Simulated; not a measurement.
The numbers below are computed, except where a source is named.
Q: All-electron atom: No I in [Rn] 5f14 7s2. Code: a radial shooting solver on a logarithmic mesh with Libxc functionals. Model: scalar-relativistic Kohn-Sham, PBE, spin-polarised, spherical densities, finite nucleus; Fermi nuclear charge, rms radius 5.9 fm (estimated from 0.836 A^(1/3) + 0.57 fm). Some entries of the table are withheld. Estimate them.

orbital,occ.,eigenvalue (eV),r(max) (bohr)
1s,2,-149938.0,0.006633
2s,2,-29212.54,0.04084
2p,6,-23256.10,0.03612
3s,2,-7607.097,(1)
3p,6,-5991.164,0.1221
3d,10,-4807.525,0.1004
4s,2,-2046.092,0.2585
4p,6,-1520.626,0.2815
4d,10,-1069.465,(2)
4f,14,-619.1130,0.2421
5s,2,-471.9116,(3)
5p,6,-302.4368,0.5884
5d,10,-146.5807,0.6544
6s,2,-63.6491,1.096
6p,6,-25.6416,1.352
5f,14,-5.8256,0.7845
7s,2,-4.1150,3.116

A: 
(1) 3s r(max) (bohr): 0.1166
(2) 4d r(max) (bohr): 0.2839
(3) 5s r(max) (bohr): 0.5236

Run time: the calculation behind this took 0.53 s on one thread (processor not recorded).
